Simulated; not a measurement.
Reactions of C2H3FSe, SMILES `C=C(F)[SeH]`.

Gas-phase electronic energies from the program, PBE0-D4/def2-TZVP geometries. CCSD(T)/CBS is the MP2 limit (def2-TZVPP, def2-QZVPP) plus CCSD(T) − MP2 in def2-TZVPP, frozen cores. This one scheme is used for every species. Elements past krypton have def2 core potentials. For Ga, Ge, In, Se outer-core shells are correlated without core-valence functions, which leaves a few kJ/mol of doubt a bond. Scalar relativity is left out up to krypton. One conformer a species, not always the lowest.

Problem. Order these by ΔE at CCSD(T)/CBS, lowest first. (Best estimate.)
A. `C=C(F)[SeH]` + `[CH3][AlH][CH]=N` → `[CH3][AlH][C](=N)[SeH]` + `C=CF`
B. `C=C(F)[SeH]` + HCl → `C=C(F)Cl` + H₂Se
C. `C=C(F)[SeH]` + `[Cl][GeH3]` → `[Cl][GeH2][SeH]` + `C=CF`
D. `C=C(F)[SeH]` + `[F][GaH2]` → `[F][GaH][SeH]` + `C=CF`
E. `C=C(F)[SeH]` + `N=[C](N)[InH2]` → `N=C(N)[SeH]` + `C=[C](F)[InH2]`
F. `C=C(F)[SeH]` + `C=N[C](=C)[GeH3]` → `C=[C]([GeH3])[SeH]` + `C=NC(=C)F`
G. `C=C(F)[SeH]` + `[SiH3]C=S` → `S=C[SiH2][SeH]` + `C=CF`

Solution. D (-37.5 kcal/mol), G (-26.6 kcal/mol), C (-24.3 kcal/mol), A (-10.4 kcal/mol), F (-7.6 kcal/mol), E (-5.1 kcal/mol), B (+4.2 kcal/mol).

Largest T1 diagnostic: 0.015, for `[SiH3]C=S`.

Wall-clock times of runs on species here (2 to 12 atoms): PBE0-D4/def2-TZVPP single point (19 runs), 0.2 to 4.5 s each; PBE0-D4/def2-TZVP vibrational analysis (15 runs), 1.5 s to 3.1 min each. They ran on 2 to 4 threads of various AMD EPYC, Arm Neoverse and Intel Xeon processors (where recorded). Some hosts were shared with other jobs. The program was a development build.
